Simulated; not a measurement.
Values are calculated unless marked as measured or tabulated.
No II, 101 electrons, occupied as [Rn] 5f14 7s1.

Level of theory: Dirac Kohn-Sham, PBE, spin-unpolarised, spherical densities, point nucleus (a radial shooting solver on a logarithmic mesh with Libxc functionals).

Energy parts (hartree):
| part | energy |
|---|---|
| total | -36811.8120 |
| kinetic | 48536.4048 |
| electron-nucleus | -98258.8269 |
| Hartree | 13494.6743 |
| exchange-correlation | -584.0642 |

Orbitals (lengths in bohr, moments of r in powers of bohr; <r^-3> diverges for s and p1/2; r(max) is where P^2 peaks):
orbital,occ.,eigenvalue (hartree),r(max),<r^-3>
1s1/2,2,-5512.624,0.006594,-
2s1/2,2,-1072.455,0.04101,-
2p1/2,2,-1036.583,0.02829,-
2p3/2,4,-797.7165,0.03864,51760
3s1/2,2,-279.2736,0.1167,-
3p1/2,2,-263.1437,0.1073,-
3p3/2,4,-206.6197,0.1276,13450
3d3/2,4,-182.5124,0.09730,2418
3d5/2,6,-171.8567,0.1025,1738
4s1/2,2,-75.29340,0.2587,-
4p1/2,2,-67.84614,0.2539,-
4p3/2,4,-52.36517,0.2920,3756
4d3/2,4,-40.99024,0.2784,648.2
4d5/2,6,-38.28278,0.2888,451.5
4f5/2,6,-23.29331,0.2401,118.2
4f7/2,8,-22.53235,0.2445,109.0
5s1/2,2,-17.56610,0.5241,-
5p1/2,2,-14.47250,0.5342,-
5p3/2,4,-10.39810,0.6094,980.6
5d3/2,4,-5.96962,0.6423,146.0
5d5/2,6,-5.37383,0.6656,99.44
6s1/2,2,-2.59539,1.097,-
6p1/2,2,-1.67733,1.188,-
6p3/2,4,-1.06953,1.419,131.5
5f5/2,6,-0.51131,0.7778,14.12
5f7/2,8,-0.42557,0.7951,12.44
7s1/2,1,-0.36061,2.937,-

The highest occupied level is 7s1/2 at -9.813 eV. For comparison, the ionisation energy in NIST's Atomic Spectra Database is 12.93 eV (theoretical). In exact Kohn-Sham theory the highest level is minus the ionisation energy, but local and semilocal functionals leave it too shallow, through self-interaction and a potential that decays too fast; potentials with the right tail come closer. The density falls to 0.001 e/bohr^3 at r = 4.30 bohr. Summed over all electrons, <r^2> = 65.17 bohr^2, which gives a Langevin (diamagnetic) susceptibility term of -51.6 x 10^-6 cm^3/mol.

Beside tabulated values, note that spin-unpolarised runs miss the spin-polarisation part of the exchange energy of open shells.

Cost: the run behind this took 0.23 s (wall time) on one thread (processor not recorded).
